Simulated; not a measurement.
Gas-phase electronic energies from the program, PBE0-D4/def2-TZVP geometries. CBS: MP2 limit from def2 TZ/QZ plus the TZ coupled-cluster correction, frozen cores. This one scheme is used for every species. Functionals use def2-TZVPP. For Se outer-core shells are correlated without core-valence functions, which leaves a few kJ/mol of doubt a bond. Scalar relativity is left out up to krypton. One conformer a species, not always the lowest.

Consider the formal exchange of groups at the Se–B bond: `C[Se]B(Cl)Cl` + `CC=S` → `C[Se]CC=S` + `ClBCl`.

```csv
level,ΔE (kJ/mol)
PBE0-D4,100.9
CCSD(T)/def2-TZVPP,97.3
MP2/CBS(def2),100.4
CCSD/CBS(def2),100.2
```

(1) What does CCSD(T)/CBS give? (Best estimate.)

Largest T1 diagnostic among the species: 0.016.

Answers

(1) Computed: +99.5 kJ/mol. The listed levels differ from it by 1.4, -2.2, 0.9, 0.7 kJ/mol.

CCSD(T)/CBS has its own doubt, a few kJ/mol and more with outer-core shells, so smaller differences from it don't rank the levels.

Wall-clock times of runs on species here: CCSD(T)/def2-TZVPP single point (4 runs), 3.9 s to 5.9 min each. They ran on 2 to 4 threads of various AMD EPYC and Arm Neoverse processors. Shared hosts; development build.
